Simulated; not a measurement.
Intended: C₂F₅, charge +1, singlet, at a GFN2-xTB geometry (a state made from the parent by changing its charge), CAM-B3LYP/6-31G run with an electronic-structure code.

The program was given this input:
Input:
```yaml
crystal:
  periodic: [false, false, false]
  atoms:
    - {symbol: F, position_ang: [1.33876557, -1.30567847, -0.13426292]}
    - {symbol: C, position_ang: [0.89470768, -0.14295715, -0.05303785]}
    - {symbol: F, position_ang: [1.69231790, 0.72838281, 0.34732500]}
    - {symbol: C, position_ang: [-0.67709133, 0.14362895, -0.10956020]}
    - {symbol: F, position_ang: [-0.94545077, -0.11469569, 1.17852704]}
    - {symbol: F, position_ang: [-0.93554188, 1.38027540, -0.39666430]}
    - {symbol: F, position_ang: [-1.29516840, -0.68873192, -0.88652611]}
basis:
  gaussian:
    orbitals: 6-31G
hamiltonian:
  xc: cam_b3lyp
total_charge: 1
scf: {max_iter: 200}
```

The log (banner, timings and long lists left out):

```
Error: invalid value for `basis.gaussian`: such a run doesn't read scf.max_iter; remove what it names
```

Q: Why isn't this the intended calculation, and what should change?

A: A plane-wave key was typed in a Gaussian-basis run. The program stops before any SCF cycle: `Error: invalid value for 'basis.gaussian': such a run doesn't read scf.max_iter; remove what it names`. Mend: drop it.
```diff
 total_charge: 1
-scf: {max_iter: 200}
```
The mended run converges to -574.65925 Eh.
